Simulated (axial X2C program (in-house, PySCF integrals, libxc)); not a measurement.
Spin–orbit effects along a row: molecules with Li, PBE0

Computed with an axial X2C code built on PySCF integrals, spin-free (one-electron X2C) or two-component (2c: spin–orbit coupling with atomic mean-field Coulomb and Gaunt terms, which also bring small scalar terms), in Dyall basis sets with cores contracted in-house; open shells are unrestricted.

Basis sets: At dyall-cv3z, Au dyall-cv3z, Bi dyall-cv3z, Cs dyall-cv3z, Hf dyall-cv3z, Hg dyall-cv3z, Ir dyall-cv3z, Li dyall-cv3z, Li dyall-v3z, Os dyall-v3z, Pb dyall-cv3z, Re dyall-cv3z.

```csv
molecule,spin-free state,Re (Å),ωe (cm⁻¹),De (eV),2c state,Re 2c (Å),ωe 2c (cm⁻¹),De 2c (eV)
LiCs,"M_S = 0, Λ = 0",3.736,179.3,0.62,Ω = 0,3.735,179.4,0.62
LiHf,"M_S = 3/2, Λ = 0",2.842,243.8,0.62,Ω = 3/2,2.860,240.0,n/a
LiRe,"M_S = 2, Λ = 1",2.463,404.6,0.49,Ω = 3,2.462,403.9,0.58
LiOs,"M_S = 3/2, Λ = 0",2.335,447.2,1.74,Ω = 3/2,2.347,443.0,1.53
LiIr,"M_S = 1, Λ = 2",2.326,452.1,2.34,Ω = 3,2.329,451.4,2.26
LiAu,"M_S = 0, Λ = 0",2.272,465.6,2.71,Ω = 0,2.272,466.2,2.73
LiHg,"M_S = 1/2, Λ = 0",2.980,148.6,0.15,Ω = 1/2,2.923,159.5,0.17
LiPb,"M_S = 3/2, Λ = 0",2.623,339.9,1.36,Ω = 1/2,2.805,276.7,0.70
LiBi,"M_S = 1, Λ = 0",2.677,375.6,1.44,Ω = 1,2.650,355.2,1.16
LiAt,"M_S = 0, Λ = 0",2.475,467.2,3.40,Ω = 0,2.494,449.2,2.63
```

Each entry is the lowest single determinant of a limited PBE0 search at one distance. De goes to single-determinant-based atoms at the same level (for ions the charge split of lowest energy) and is withheld (n/a) where an atom does not fit its ground term or J level. Main or longest-lived isotopes. One determinant is a doubtful description, or other states lie close, for LiHf, LiRe, LiOs, LiIr, LiPb, LiBi; these need not be ground states, and all values refer to the states named. Some open-shell Ω = 0 determinants are out of reach, so the Ω given for LiRe, LiBi need not be the lowest component. With several unpaired electrons the Ω given is that of one determinant, not necessarily of the lowest component. The functionals have no current term, which raises determinants with orbital currents. Where the atoms have a lower orbital projection than the molecule, De at mean-field level may be about a tenth of an eV too small. The lowest determinant changes configuration between the Hamiltonians for LiPb, so two states are compared there.

Cost: 20 timed runs behind this (inputs of 2 atoms) took 3.4 to 33 s of wall time each (median 10 s), on 1 to 2 threads of various Arm Neoverse processors (where recorded). Some hosts were shared with other jobs, which can slow a run.
